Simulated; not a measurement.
`F[SiH2][SiH](F)Br` + NH₃ → `N[SiH](F)Br` + `F[SiH3]` at 700 K and 1 bar (cleavage of the Si–Si bond).

Calculated with an electronic-structure code (gas phase, PBE0-D4/def2-TZVP geometries, no zero-point term in ΔE). CCSD(T)/CBS is the MP2 limit (def2-TZVPP, def2-QZVPP) plus CCSD(T) − MP2 in def2-TZVPP, frozen cores. This one scheme is used for every species. For Br outer-core shells are correlated without core-valence functions, which leaves a few kJ/mol of doubt a bond. Scalar relativity is left out up to krypton. One conformer a species, not always the lowest.

```json
{"species": "`F[SiH2][SiH](F)Br`", "CCSD(T)/CBS energy (Eh)": "-3353.03256", "H − E (kJ/mol)": "162.7", "S (J/(mol·K))": "489.3"}
{"species": "NH₃", "CCSD(T)/CBS energy (Eh)": "-56.50880", "H − E (kJ/mol)": "116.9", "S (J/(mol·K))": "226.5"}
{"species": "`N[SiH](F)Br`", "CCSD(T)/CBS energy (Eh)": "-3018.85213", "H − E (kJ/mol)": "163.6", "S (J/(mol·K))": "418.3"}
{"species": "`F[SiH3]`", "CCSD(T)/CBS energy (Eh)": "-390.72345", "H − E (kJ/mol)": "108.4", "S (J/(mol·K))": "291.4"}
```

H − E and S are ideal-gas, rigid-rotor, harmonic terms from PBE0-D4/def2-TZVP, for one conformer and one mirror image of each species. 1 Eh = 2625.50 kJ/mol, R = 8.31446 J/(mol·K).

By hand: ΔE, ΔH, ΔS and ΔG.

ΔE = (-3018.85213) + (-390.72345) − (-3353.03256) − (-56.50880) = -0.03422 Eh = -89.8 kJ/mol. Δ(H − E) = 163.6 + 108.4 − 162.7 − 116.9 = -7.6, so ΔH = -97.4 kJ/mol. ΔS = 418.3 + 291.4 − 489.3 − 226.5 = -6.1 J/(mol·K). ΔG = -97.4 − 700 × (-6.1)/1000 = -93.1 kJ/mol.

By hand: the equilibrium constant, and the temperature at which ΔG would vanish if ΔH and ΔS stayed fixed.

log₁₀ K = −ΔG/(RT ln 10) = 6.9. ΔG = 0 at ΔH/ΔS = 15967 K, far beyond where these terms or the molecules hold.

The number of gas molecules stays the same, so ΔS is small and ΔH decides. A doubt of 5 kJ/mol in ΔE shifts log₁₀ K by 0.4 here. Other conformers and mirror images would add mixing entropy, several J/(mol·K) or more a flexible species. Modes under 60 cm⁻¹, often nearly free rotors, make the harmonic entropy too high. These are equilibria of isolated gas molecules and say nothing of rates. Largest T1 diagnostic: 0.011 (customary marks: 0.02 for closed shells, 0.045 for open ones).

Wall times of runs on species here (4 to 8 atoms): PBE0-D4/def2-TZVPP single point (4 runs), 0.46 to 3.3 s each on 2 to 4 threads; CCSD(T)/def2-TZVPP single point (4 runs), 1.4 to 52 s each on 2 to 4 threads, plus one NVIDIA H100 GPU for one of the runs; PBE0-D4/def2-TZVP relaxation (4 runs), 2.4 to 77 s each on 2 to 4 threads; MP2/def2-QZVPP single point, 7 s on 4 threads; CCSD(T)/def2-QZVPP single point (3 runs), 10 to 13 s each on 2 threads, plus one NVIDIA H100 GPU for one of the runs; PBE0-D4/def2-TZVP vibrational analysis (4 runs), 7.5 s to 1.9 min each on 2 to 4 threads. They ran on AMD EPYC 7R13 or AMD EPYC 9R45 (where recorded). Some hosts and some GPUs were shared, and the program was a development build.
